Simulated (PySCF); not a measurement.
**Polarisability and C₆ of At²⁺ (astatine, charge +2)**

[Xe] 4f14 5d10 6s2 6p3, high-spin 4S determinant. All numbers are calculated (PySCF 2.14, scalar relativity by spin-free X2C-1e, in aug-cc-pwCVTZ-DK3 (11s10p8d5f1g, 125 functions)). Coupled (time-dependent) response in atomic units; α is the mean over directions.

```tsv
method	mean α (bohr³)	C₆ (like pair)	S(−4)
PBE	15.97	132.2	45.04
```

S(−4) is the Cauchy moment in α(ω) = α(0) + S(−4) ω² + …

α(iu) at PBE:

| u (hartree) | α(iu) (bohr³) |
| --- | --- |
| 0 | 15.97 |
| 0.0500 | 15.85 |
| 0.100 | 15.53 |
| 0.200 | 14.38 |
| 0.300 | 12.86 |
| 0.500 | 9.831 |
| 0.750 | 7.048 |
| 1.00 | 5.286 |
| 1.50 | 3.377 |
| 2.00 | 2.405 |
| 3.00 | 1.435 |
| 5.00 | 0.6840 |

A single London oscillator, α(iu) = α/(1 + u²/ω²), gives C₆ = (3/4) ω α². Matching the computed C₆ needs ω = 4 × 132.2 / (3 × 15.97²) = 0.691 hartree.

For an ion, C₆ is the dispersion term alone; charge-induced terms of lower order in 1/R come first.

Spin-orbit coupling, which splits the p, d and f shells strongly at this Z, is absent. Spin-orbit coupling is strong in this species (close to jj coupling), so the high-spin LS determinant is a model state, not a physical level.
